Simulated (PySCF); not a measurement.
Calculation: PySCF with ωB97X-D3(BJ)/def2-TZVP // PBE0-D3(BJ)/def2-SVP. All species are isolated molecules in the gas phase. One relaxed conformer stands for a flexible species; it need not be the lowest. Delta-SCF ions had no search for a lower state. Excitations are Tamm–Dancoff values on a coarser integration grid. The basis has no diffuse functions, so Rydberg states are missing or too high.

Reference species (SMILES): `CB1C=CC=C1c1cccs1` (C–C–C–S torsion 5°) (neutral, multiplicity 1).

```
Property                                      Result
-------------------------------------------  -------
brightest of the four lowest singlets (TDA)  4.94 eV
S1 oscillator strength                         0.084
vertical electron affinity (Delta-SCF)       1.08 eV
```

Changed species: `c1csc(-c2ccc[se]2)c1` (S–C–C–Se torsion 180°) (E = [Se]; the reference has E = B(C)).

**Question.** What does the change do to the brightest of the four lowest singlets (TDA), S1 oscillator strength and vertical electron affinity (Delta-SCF)?

**Answer.** the brightest of the four lowest singlets (TDA) drops by 0.63 eV, to 4.31 eV; the S1 oscillator strength increases by 0.404, to 0.488; the vertical electron affinity (Delta-SCF) decreases by 1.14 eV, to -0.06 eV.
